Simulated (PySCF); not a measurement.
Ground-state electric properties of a mixed set of molecules.

All values: PBE0/pcSseg-1 (PySCF) at GFN2-xTB geometries, gas phase, one conformer each.

Question: Rank by HOMO energy, lowest first.
A. `COC(C)(C)CS`
B. `CCO[C@H](C)SC`
C. `O1[SiH](OC)OCC1`
D. `C1OCC=C1`

Answer: C (-7.79 eV), D (-6.72 eV), A (-6.51 eV), B (-6.32 eV).

Question: Rank by LUMO energy, lowest first.
A. `O1CC=CC1`
B. `CCC=C=O`
C. `CCO[C@H](C)SC`
D. `C([SiH](OC)OC)=O`
E. `CO[SiH]1OCCO1`

Answer: D (-1.38 eV), B (-0.87 eV), A (0.35 eV), C (1.16 eV), E (1.29 eV).

Question: Rank by HOMO–LUMO gap, lowest first.
A. `CO[SiH]1OCCO1`
B. `CO[SiH](C=O)OC`
C. `CCC=C=O`
D. `C1=CCOC1`
E. `CCO[C@H](C)SC`

Answer: B (5.33 eV), C (5.80 eV), D (7.07 eV), E (7.48 eV), A (9.09 eV).

All values together:

```
        SMILES   formula  μ (D)  HOMO (eV)  LUMO (eV)  lowest IAO charge (e)  highest IAO charge (e)  lowest Hirshfeld charge (e)  highest Hirshfeld charge (e)
 CCO[C@H](C)SC   C5H12OS   1.05      -6.32       1.16             -0.509 (C)              +0.166 (H)                   -0.130 (C)                  +0.049 (C/H)
 CO[SiH]1OCCO1  C3H8O3Si   0.88      -7.79       1.29             -0.655 (O)             +1.486 (Si)                   -0.248 (O)                   +0.500 (Si)
   COC(C)(C)CS   C5H12OS   2.78      -6.51       1.04             -0.440 (C)              +0.233 (C)                   -0.135 (C)                    +0.090 (C)
CO[SiH](C=O)OC  C3H8O3Si   2.51      -6.71      -1.38             -0.649 (O)             +1.304 (Si)                   -0.232 (O)                   +0.458 (Si)
       CCC=C=O     C4H6O   2.00      -6.67      -0.87             -0.415 (C)              +0.431 (C)                   -0.165 (O)                    +0.187 (C)
      C1=CCOC1     C4H6O   1.72      -6.72       0.35             -0.408 (O)              +0.159 (H)                   -0.161 (O)                    +0.056 (H)
```

Conformers: `[CH3:1][CH2:2][O:3][C@H:4]([CH3:5])[S:6][CH3:7]` with C1–C2–O3–C4 -178°, C2–O3–C4–C5 -166°, O3–C4–S6–C7 55°; `[CH3:1][O:2][SiH:3]1[O:4][CH2:5][CH2:6][O:7]1` with C1–O2–Si3–O4 152°, O2–Si3–O4–C5 127°, Si3–O4–C5–C6 2°, O4–C5–C6–O7 -15°, C5–C6–O7–Si3 20°; `[CH3:1][O:2][C:3]([CH3:4])([CH3:5])[CH2:6][SH:7]` with C1–O2–C3–C4 -68°, O2–C3–C6–S7 -61°, C3–C6–S7–H 52°; `[CH3:1][O:2][SiH:3]([CH:4]=[O:5])[O:6][CH3:7]` with C1–O2–Si3–C4 178°, O2–Si3–C4–O5 -167°, O2–Si3–O6–C7 168°; `[CH3:1][CH2:2][CH:3]=[C:4]=[O:5]` with C1–C2–C3–C4 112°.

Timing: 6 timed runs behind this (PBE0/pcSseg-1 NMR shielding; inputs of 11 to 19 atoms) took 6.5 to 48 s of wall time each (median 22 s), on one thread of various Arm Neoverse and Intel Xeon processors (where recorded). Some hosts were shared with other jobs.
